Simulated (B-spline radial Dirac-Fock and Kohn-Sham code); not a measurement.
# Atomic SCF run for Th

ΔSCF core binding energies without Breit or QED terms, calculated with an atomic code on a B-spline grid. Keys: rel is the Hamiltonian (dirac, or spin-free x2c and nr, where L3 and M5 stand for the whole 2p and 3d shells), method is hf or an exchange,correlation pair (spin-unpolarised, also for the hole states), nuc the nuclear model, radius_factor scales its radius, rmax is the box in bohr, h the logarithmic mesh step, order the B-spline order, points the quadrature points per cell, c_factor scales the speed of light, and damp, ndamp, maxit and tol steer the iteration. The run stops when the commutator error falls below 10·tol·max(1, Z/10), or the numerical noise floor, and the energy has settled to about 1e-8 Ha; the virial ratio is −V/T.

Input (task.json):

```json
{"items": [{"Z": 90, "q": 0, "cfg": [[1, 0, 2], [2, 0, 2], [2, 1, 6], [3, 0, 2], [3, 1, 6], [3, 2, 10], [4, 0, 2], [4, 1, 6], [4, 2, 10], [4, 3, 14], [5, 0, 2], [5, 1, 6], [5, 2, 10], [6, 0, 2], [6, 1, 6], [6, 2, 2], [7, 0, 2]], "A": 232, "rrms": 5.7848, "do": "settings", "holes": ["K", "L3", "M5"],
  "settings": [{"rel": "dirac", "method": "hf", "nuc": "fermi", "radius_factor": 1.0, "rmax": 45.0, "h": 0.3, "order": 7, "points": 10, "c_factor": 1.0, "maxit": 60, "damp": 0.5, "ndamp": 3, "tol": 1e-08}]}]}
```

Command: `python xray2_run.py task.json out`

Ground-state iterations:

```
iter   energy (Ha)        error
   1   -26507.94498868  3.30e+00
   2   -26510.17669386  1.56e-01
   3   -26510.44526119  6.27e-02
   4   -26510.48196971  2.61e-02
   5   -26510.48718964  5.32e-03
   6   -26510.48797489  1.29e-03
   7   -26510.48803645  4.44e-04
   8   -26510.48804623  2.01e-04
   9   -26510.48804843  3.11e-05
  10   -26510.48804852  8.57e-06
  11   -26510.48804852  1.25e-06
  12   -26510.48804852  1.63e-07
```

The ground state converged in 12 iterations, with total energy -26510.48805 Ha, virial ratio 1.82738 and highest orbital energy -5.70 eV. ΔSCF binding energies: K (1s) 110332.2 eV, L3 (2p3/2) 16362.4 eV, M5 (3d5/2) 3347.8 eV.
